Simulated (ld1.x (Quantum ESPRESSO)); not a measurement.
Logarithmic derivatives: neodymium, PAW

```json
{
 "Element": "Nd",
 "Generator": "ld1.x (Quantum ESPRESSO) 7.5",
 "Type": "PAW",
 "Functional": "BLYP",
 "Relativity": "scalar-relativistic",
 "Frozen core": "[Kr] 4d10",
 "Valence charge": "14",
 "Reference configuration": "4f4 5s2 5p6 5d0 6s0 6p0 (charge +2)",
 "Partial waves": "5s (bound): rcut 1.90, rcutus 2.15 bohr; 6s (bound, empty): rcut 1.90, rcutus 2.15 bohr; 5p (bound): rcut 2.20, rcutus 2.30 bohr; 6p (bound, empty): rcut 2.20, rcutus 2.30 bohr; 5d (bound, empty): rcut 2.75, rcutus 3.05 bohr; 5d channel at -0.7 Ry: rcut 2.75, rcutus 3.05 bohr; 4f (bound): rcut 1.15, rcutus 1.45 bohr; 4f channel at -0.7 Ry: rcut 1.15, rcutus 1.45 bohr",
 "Local potential": "all-electron potential smoothed inside 3.05 bohr (lloc = -1)",
 "Core correction": "Bessel-smoothed model core inside 1.00 bohr",
 "Augmentation charge": "PSQ, radius 1.10 bohr"
}
```

The phase is arctan(r·u′/u) with u = r·R(r), unwrapped; energies in Ry, scanned from -6 to 5 Ry. A pole is an energy at which the radial function vanishes at the test radius. The pseudo phase is shifted by a multiple of π to meet the all-electron one at the reference energy, and phase errors are pseudo minus all-electron; the curves can meet again beyond the range given. Levels narrower than the energy grid can be missing from the lists of poles.

```
channel  radius (bohr)  reference energy (Ry)  poles, all-electron  poles, pseudo  unbroken range about the reference energy with phases within 0.05 rad  phase error 1 Ry above the reference energy (rad)
      s           3.32                  -1.00          -3.89, 0.86    -3.89, 0.84                                                              below 2.7                                             -0.001
      p           3.32                  -0.72          -2.46, 1.91    -2.46, 1.90                                                              below 4.2                                             -0.000
      d           3.32                  -1.00          -0.49, 3.80    -0.49, 4.18                                                              below 1.0                                             +0.000
      f           3.32                  -1.06          -1.03, 1.82    -1.03, 1.89                                                              below 3.0                                             +0.001
```

Phases in the d channel:

```
E (Ry)  all-electron  pseudo
 -6.00         1.435   1.436
 -5.48         1.428   1.428
 -4.96         1.418   1.419
 -4.44         1.407   1.407
 -3.92         1.392   1.393
 -3.40         1.372   1.373
 -2.88         1.344   1.344
 -2.36         1.296   1.297
 -1.84         1.194   1.194
 -1.32         0.700   0.700
 -0.80        -1.355  -1.355
 -0.28        -1.647  -1.647
  0.24        -1.790  -1.788
  0.76        -2.012  -2.000
  1.28        -2.914  -2.770
  1.80        -4.226  -4.133
  2.32        -4.510  -4.467
  2.84        -4.616  -4.585
  3.36        -4.676  -4.648
  3.88        -4.719  -4.691
  4.40        -4.757  -4.728
  4.92        -4.798  -4.765
```

The run behind this took 2.3 s of wall time on one thread (processor not recorded).
